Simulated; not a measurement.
Values are calculated unless marked as measured or tabulated.
Species: N. Configuration: [He] 2s2 2p3.

Level of theory: scalar-relativistic Kohn-Sham, RPBE, spin-unpolarised, spherical densities, finite nucleus; Fermi nuclear charge, rms radius 2.5582 fm (a radial shooting solver on a logarithmic mesh with Libxc functionals).

Energy parts (hartree):
part                      energy
total                  -54.52397
kinetic                 54.41451
electron-nucleus      -128.17310
Hartree                 25.87527
exchange-correlation    -6.64064

Orbitals (lengths in bohr, moments of r in powers of bohr):
| orbital | occ. | eigenvalue (hartree) | <1/r> |
|---|---|---|---|
| 1s | 2 | -14.15383 | 6.650 |
| 2s | 2 | -0.68566 | 1.103 |
| 2p | 3 | -0.25912 | 0.9349 |

The highest occupied level is 2p at -7.051 eV. For comparison, the ionisation energy in NIST's Atomic Spectra Database is 14.534 eV (measured). In exact Kohn-Sham theory the highest level is minus the ionisation energy, but local and semilocal functionals leave it too shallow, through self-interaction and a potential that decays too fast; potentials with the right tail come closer. Summed over all electrons, <r^2> = 13.18 bohr^2, which gives a Langevin (diamagnetic) susceptibility term of -10.4 x 10^-6 cm^3/mol. The density falls to 0.001 e/bohr^3 at r = 3.48 bohr.

Beside tabulated values, note that spin-unpolarised runs miss the spin-polarisation part of the exchange energy of open shells.

Run time: the run behind this took 0.06 s of wall time on one thread (processor not recorded).
